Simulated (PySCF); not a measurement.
## C3H7NSi: core ionisation energies

C3H7NSi.
Z-matrix (Å and degrees, GFN2-xTB geometry), rows numbered from 1:
```
Si
N   1  1.7184
C   2  1.4307  1  124.10
C   3  1.4977  2  121.54  1  -116.51
C   4  1.3063  3   63.78  2  -105.97
H   1  1.4634  2  106.41  3   -53.16
H   1  1.4729  2  115.14  3    66.95
H   1  1.4609  2  104.31  3  -172.71
H   2  1.0093  1  118.51  3  -151.38
H   3  1.0851  2  110.57  1    33.05
H   4  1.0635  3  147.06  5   176.55
H   5  1.0637  3  146.35  4  -176.71
```

Method: PySCF 2.14.0, delta-SCF UKS SCAN, pcX-2 on the ionised atom, pcseg-1 elsewhere, spin-free X2C. Vertical ΔSCF values, vacuum level as zero.

Question: What binding energy does each computed site have?

Answer: 
```
atom(s)                   environment     level  binding energy (eV)  2p1/2 (eV)  above the level's lowest (eV)  count
    Si1                  SiH3 silicon  Si 2p3/2               106.67      107.30                           0.00      1
    Si1                  SiH3 silicon     Si 1s              1846.48           –                           0.00      1
     N2        silicon-bound nitrogen      N 1s               404.17           –                           0.00      1
     C3  sp3 carbon bound to nitrogen      C 1s               291.89           –                          +1.28      1
  C4/C5              alkene CH carbon      C 1s               290.61           –                           0.00      2
```

Lowest listed C 1s: C4/C5, bonded to C (double bond), C and H. Highest, 1.28 eV above it: C3, bonded to N, 2 C and H.

Question: Which effective nuclear charge Zeff reproduces each element's mean 1s value in the hydrogen-like formula E = 13.606 eV × Zeff²?

Answer: C (Z = 6): mean 291.0 eV, Zeff = 4.63, Z − Zeff = 1.37; N (Z = 7): mean 404.2 eV, Zeff = 5.45, Z − Zeff = 1.55; Si (Z = 14): mean 1846.5 eV, Zeff = 11.65, Z − Zeff = 2.35. Means run over the listed sites, weighted by atom count.

Question: Give the binding energy of Si 2p3/2 of Si1 in hartree and in kJ/mol.

Answer: 106.67 eV = 3.9201 Eh = 10292 kJ/mol.

One atom of each set of topologically equivalent atoms was ionised and stands for the set; in this conformer not all members are related by symmetry, and their own values weren't computed. The 2p values aren't plain energy differences: one relaxed spin-free 2p hole is combined with a matrix within the shell (ground-state 2p orbital-energy differences and spin–orbit coupling). 2p3/2, the mean of its two sublevels, lies a third of the splitting below the shell's mean and 2p1/2 two thirds above it; the statistical areas are 2:1. 2p1/2 minus 2p3/2 (ligand field included): Si 0.62 eV. One conformer (not necessarily the lowest) at the GFN2-xTB geometry, without solvent, vibrations or thermal averaging.

Cost: the PySCF run behind this (12 atoms in its input) took 35 s on one thread of Arm Neoverse V2, with a peak memory of 0.47 GiB. The host was shared, so the time is rough.
